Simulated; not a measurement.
The aim was a calculation of BrCs, triplet, at the geometry of the source list (a higher spin typed on purpose: for a closed-shell molecule this is an excited state) (core potentials on Cs) with WB97X/def2-SV(P).

The program was given this input:
Input:
```yaml
crystal:
  periodic: [false, false, false]
  atoms:
    - {symbol: Cs, position_ang: [-1.02520000, -0.71830000, -0.87230000]}
    - {symbol: Br, position_ang: [1.02520000, 0.71830000, 0.87230000]}
basis:
  gaussian:
    orbitals: def2-SV_P_.json
hamiltonian:
  xc: {name: wB97X}
magnetization: {spin_polarized: true, initial_magnetization: 2}
accuracy: tight
```
The basis file holds def2-SV(P) in the JSON format of the Basis Set Exchange.

What the program printed (banner, timings and long lists left out):

```
Error: YAML parse error: error: line 12 column 1: unknown variant `tight`, expected one of low, medium, high
  --> <input>:12:1
   |
10 |   xc: {name: wB97X}
11 | magnetization: {spin_polarized: true, initial_magnetization: 2}
12 | accuracy: tight
   | ^ unknown variant `tight`, expected one of low, medium, high
```

Task: Diagnose this run.

Result: accuracy has a value that isn't offered. The program stops before any SCF cycle: `Error: YAML parse error: error: line 12 column 1: unknown variant 'tight', expected one of low, medium, high`. Mend: low, medium or high.
```diff
 magnetization: {spin_polarized: true, initial_magnetization: 2}
-accuracy: tight
```
The mended run converges to -2593.94742 Eh.
